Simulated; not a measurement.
Reactions of C₄H₁₀SZn, SMILES `C[S][Zn][CH](C)C`.

Program: an electronic-structure code. Geometries: PBE0-D4/def2-TZVP. ΔE: electronic, gas phase. CCSD(T)/CBS adds triple-zeta CCSD(T) − MP2 to the extrapolated MP2 energy (def2 sets, frozen cores). This one scheme is used for every species. Functionals use def2-TZVPP. B3LYP here is the variant with VWN-RPA as its local correlation; programs differ in this. Elements past krypton have def2 core potentials. For In, Zr outer-core shells are correlated without core-valence functions, which leaves a few kJ/mol of doubt a bond. Scalar relativity is left out up to krypton. Each species was taken in one conformer, which may not be the lowest.

| reaction | CCSD(T)/CBS(def2) (kJ/mol) |
| --- | --- |
| `C[S][Zn][CH](C)C` + `[OH][AlH][SH]` → `C[S][Zn][SH]` + `C[CH](C)[AlH][OH]` | 4 |
| `C[S][Zn][CH](C)C` + `O[Si]F` → `CC(C)O[Si]F` + `C[S][ZnH]` | 30 |
| `C[S][Zn][CH](C)C` + `[OH][Zr]([OH])([OH])[Cl]` → `CC(C)[O][Zr]([OH])([OH])[Cl]` + `C[S][ZnH]` | ? |
| `C[S][Zn][CH](C)C` + `[OH][In]([SH])[Cl]` → `C[S][Zn][Cl]` + `C[CH](C)[In]([OH])[SH]` | -38 |

Fill in the missing values. (An estimate is asked.)

Computed: `C[S][Zn][CH](C)C` + `[OH][Zr]([OH])([OH])[Cl]` → `CC(C)[O][Zr]([OH])([OH])[Cl]` + `C[S][ZnH]`: +18.3 kJ/mol.

Largest T1 diagnostic: 0.016, for `[OH][Zr]([OH])([OH])[Cl]`.

Wall times of runs on species here: PBE0-D4/def2-TZVP vibrational analysis (8 runs), 25 s to 3.1 min each. They ran on 2 to 4 threads of various AMD EPYC, Arm Neoverse and Intel Xeon processors (where recorded), plus one NVIDIA H100 GPU for one of the runs. Some shared hosts and GPUs; development build.
